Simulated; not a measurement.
`C=N[SiH2]S` + HCl → `C=N[SiH2]Cl` + H₂S at 600 K and 1 bar (ligand exchange at the Si–S bond).

Computed with an electronic-structure code on PBE0-D4/def2-TZVP structures; ΔE is electronic, products minus reactants. CBS: MP2 limit from def2 TZ/QZ plus the TZ coupled-cluster correction, frozen cores. This one scheme is used for every species. One conformer a species, not always the lowest.

```csv
species,CCSD(T)/CBS energy (Eh),H − E (kJ/mol),S (J/(mol·K))
`C=N[SiH2]S`,-782.63012,205.2,408.8
HCl,-460.38127,35.4,207.2
`C=N[SiH2]Cl`,-844.05696,178.8,383.6
H₂S,-398.97279,60.8,230.9
```

H − E and S are ideal-gas, rigid-rotor, harmonic terms from PBE0-D4/def2-TZVP, for one conformer and one mirror image of each species. 1 Eh = 2625.50 kJ/mol, R = 8.31446 J/(mol·K).

Question: By hand: ΔE, ΔH, ΔS and ΔG.

Answer: ΔE = (-844.05696) + (-398.97279) − (-782.63012) − (-460.38127) = -0.01836 Eh = -48.2 kJ/mol. Δ(H − E) = 178.8 + 60.8 − 205.2 − 35.4 = -1.0, so ΔH = -49.2 kJ/mol. ΔS = 383.6 + 230.9 − 408.8 − 207.2 = -1.5 J/(mol·K). ΔG = -49.2 − 600 × (-1.5)/1000 = -48.3 kJ/mol.

Question: By hand: the equilibrium constant, and the temperature at which ΔG would vanish if ΔH and ΔS stayed fixed.

Answer: log₁₀ K = −ΔG/(RT ln 10) = 4.2. ΔG = 0 at ΔH/ΔS = 32800 K, far beyond where these terms or the molecules hold.

The number of gas molecules stays the same, so ΔS is small and ΔH decides. A doubt of 5 kJ/mol in ΔE shifts log₁₀ K by 0.4 here. Other conformers and mirror images would add mixing entropy, several J/(mol·K) or more a flexible species. These are equilibria of isolated gas molecules and say nothing of rates. Largest T1 diagnostic: 0.013 (customary marks: 0.02 for closed shells, 0.045 for open ones).

Wall-clock times of runs on species here (2 to 9 atoms): PBE0-D4/def2-TZVP relaxation (4 runs), 0.6 to 37 s each; PBE0-D4/def2-TZVP vibrational analysis (4 runs), 1.5 s to 2 min each. They ran on 2 threads of Arm Neoverse V1 or Intel Xeon Platinum 8488C (where recorded). Some hosts were shared, so the times are rough. The program was a development build.
